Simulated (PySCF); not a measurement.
One of the candidates below gave these computed data.

All candidates are C7H14SSi.

- Dipole: 2.19 D [PBE0/pcSseg-1]
- 13C NMR: chemical shifts (computed TMS as zero) by class: 31.9 (1 C), 17.2 (1 C), 15.9 (1 C), 10.5 (1 C), 7.6 (1 C), 5.7 (1 C), -7.6 (1 C) ppm [GIAO PBE0/pcSseg-1]
- Rotational structure: rotational constants A, B, C: 3.518, 0.460, 0.443 GHz [GFN2-xTB]
- 1H NMR: chemical shifts (computed TMS as zero) by class: 3.11 (1 H), 2.70 (1 H), 2.60 (1 H), 2.12 (1 H), 1.36 (3 H), 1.15 (1 H), 0.82 (1 H), 0.73 (1 H), 0.42 (1 H), 0.34 (1 H), 0.29 (1 H), -0.13 (1 H) ppm [GIAO PBE0/pcSseg-1]
- NMR, other nuclei: isotropic shieldings of nuclei other than C and H, by class: 445 (1 Si), 451 (1 S) ppm [GIAO PBE0/pcSseg-1]

The electronic properties come from PySCF, for the isolated species, density fitting. Levels stand in brackets. The structure is a single GFN2-xTB conformer in the gas phase; no vibrational or solvent corrections. NMR classes are plain means over equivalent atoms (diastereotopic ones count apart unless rotation or inversion swaps them), as if these changed places fast.

Question: Which candidate is it?
A. `C=C[SiH2]C/C(C)=C/SC`
B. `CCS[C@@H]1C[Si@H]1C1CC1`
C. `C=C[Si@@H]1C[C@@H]1SC(C)C`
D. `CC#CCC[SiH2]SCC`

Answer: B. It is `CCS[C@@H]1C[Si@H]1C1CC1`. Numbering: `[CH3:1][CH2:2][S:3][C@@H:4]1[CH2:5][Si@H:6]1[CH:7]1[CH2:8][CH2:9]1`. Its formula, C7H14SSi, gives 2 degrees of unsaturation: 2 rings and 0 π bonds in the structure found. 7 carbons fall into 7 classes; from least to most shielded: chain sp3 carbon bound to sulfur [C2] (31.9 ppm), ring sp3 carbon bound to sulfur [C4] (17.2 ppm), methyl carbon [C1] (15.9 ppm), ring sp3 carbon bound to silicon [C5] (10.5 ppm), three-membered-ring carbon [C9] (7.6 ppm), three-membered-ring carbon [C8] (5.7 ppm), ring sp3 carbon bound to silicon [C7] (-7.6 ppm). Hydrogen classes from least to most shielded: 1 H on an SiH silicon, Si6 (3.11 ppm), 1 H on an sp3 carbon bound to sulfur, C2 (2.70 ppm), 1 H on an sp3 carbon bound to sulfur, C4 (2.60 ppm), 1 H on an sp3 carbon bound to sulfur, C2 (2.12 ppm), 3 H on a methyl carbon, C1 (1.36 ppm), 1 H on an sp3 carbon bound to silicon, C5 (1.15 ppm), 1 H on a three-membered-ring carbon, C8 (0.82 ppm), 1 H on a three-membered-ring carbon, C9 (0.73 ppm), 1 H on a three-membered-ring carbon, C9 (0.42 ppm), 1 H on an sp3 carbon bound to silicon, C5 (0.34 ppm), 1 H on a three-membered-ring carbon, C8 (0.29 ppm), 1 H on an sp3 carbon bound to silicon, C7 (-0.13 ppm). The other shieldings belong to: 445 ppm, SiH silicon [Si6]; 451 ppm, sulfide sulfur [S3]. The optimised geometry has point group C1 and is an asymmetric top.

The others, at the same levels:
- `CC#CCC[SiH2]SCC` fails: its computed 13C shifts are 86.8 (1 C), 82.9 (1 C), 31.1 (1 C), 20.8 (1 C), 16.7 (1 C), 15.8 (1 C), 4.8 (1 C) ppm, 1H shifts are 4.73 (2 H), 2.58 (2 H), 2.20 (2 H), 1.97 (3 H), 1.30 (3 H), 1.28 (2 H) ppm and rotational constant A is 4.652 GHz (against 3.518 GHz).
- `C=C[Si@@H]1C[C@@H]1SC(C)C` fails: its computed 13C shifts are 146.0 (1 C), 139.0 (1 C), 45.7 (1 C), 27.0 (1 C), 24.3 (1 C), 16.4 (1 C), 12.8 (1 C) ppm, 1H shifts are 6.60 (1 H), 6.41 (1 H), 6.28 (1 H), 3.47 (1 H), 2.74 (1 H), 2.19 (1 H), 1.61 (3 H), 1.48 (3 H), 1.25 (1 H), 0.85 (1 H) ppm and rotational constant A is 2.606 GHz (against 3.518 GHz).
- `C=C[SiH2]C/C(C)=C/SC` fails: its computed 13C shifts are 142.3 (1 C), 141.7 (1 C), 134.8 (1 C), 129.2 (1 C), 28.2 (1 C), 21.6 (1 C), 21.6 (1 C) ppm, 1H shifts are 6.58 (1 H), 6.38 (1 H), 6.19 (1 H), 5.23 (1 H), 4.37 (2 H), 2.23 (3 H), 1.91 (3 H), 1.84 (2 H) ppm and rotational constant A is 1.591 GHz (against 3.518 GHz).

Each candidate is one conformer, not necessarily the lowest. The conformers computed, where there is a choice (atom-mapped SMILES and torsion angles):
- `[CH3:1][CH2:2][S:3][C@@H:4]1[CH2:5][Si@H:6]1[CH:7]1[CH2:8][CH2:9]1`: C1–C2–S3–C4 -75°, C2–S3–C4–C5 -68°, C5–Si6–C7–C8 -127°
- `[CH3:1][C:2]#[C:3][CH2:4][CH2:5][SiH2:6][S:7][CH2:8][CH3:9]`: C3–C4–C5–Si6 -178°, C4–C5–Si6–S7 179°, C5–Si6–S7–C8 -162°, Si6–S7–C8–C9 -70°
- `[CH2:1]=[CH:2][Si@@H:3]1[CH2:4][C@@H:5]1[S:6][CH:7]([CH3:8])[CH3:9]`: C1–C2–Si3–C4 -148°, C4–C5–S6–C7 87°, C5–S6–C7–C8 68°
- `[CH2:1]=[CH:2][SiH2:3][CH2:4]/[C:5]([CH3:6])=[CH:7]/[S:8][CH3:9]`: C1–C2–Si3–C4 121°, C2–Si3–C4–C5 56°, Si3–C4–C5–C6 82°, C5–C7–S8–C9 166°

Cost: 4 timed runs behind this (PBE0/pcSseg-1 NMR shielding; inputs of 23 atoms) took 50 s to 2.4 min of wall time each, on one thread of various Arm Neoverse and Intel Xeon processors. The hosts were shared with other jobs.
